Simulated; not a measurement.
Question: Charge is removed step by step from the 6s down level of No, starting from [Xe] 4f14 5d10 5f14 6s(up 1, down 1) 6p6 7s2. Calculated with a radial shooting solver on a logarithmic mesh with Libxc functionals: scalar-relativistic Kohn-Sham, r2SCAN, spin-polarised, spherical densities, finite nucleus; meta-GGA in the generalised Kohn-Sham scheme; Fermi nuclear charge, rms radius 5.9 fm (estimated from 0.836 A^(1/3) + 0.57 fm). At the starting occupation the eigenvalue is -65.158 eV. Estimate the energy to remove one whole electron from this level, the eigenvalue at the end, and how far E(n) bends from a straight line.

Answer: Delta-SCF 70.728 eV; final eigenvalue -76.788 eV; the deviation from the straight line is -1.457 eV at 0.5 electron removed, the largest on the grid computed. Slater's transition state (half an electron removed) gives 70.779 eV. Integrating minus the eigenvalue over the occupation (Janak's theorem) gives 70.843 eV. In this scalar-relativistic scheme the density is built from large components alone, so the theorem holds only approximately. The mean slope of the eigenvalue, de/dn, is 11.6 eV per electron.

Timing: 9 timed runs behind this took 0.23 to 0.27 s of wall time each (median 0.26 s), on one thread (processor not recorded).
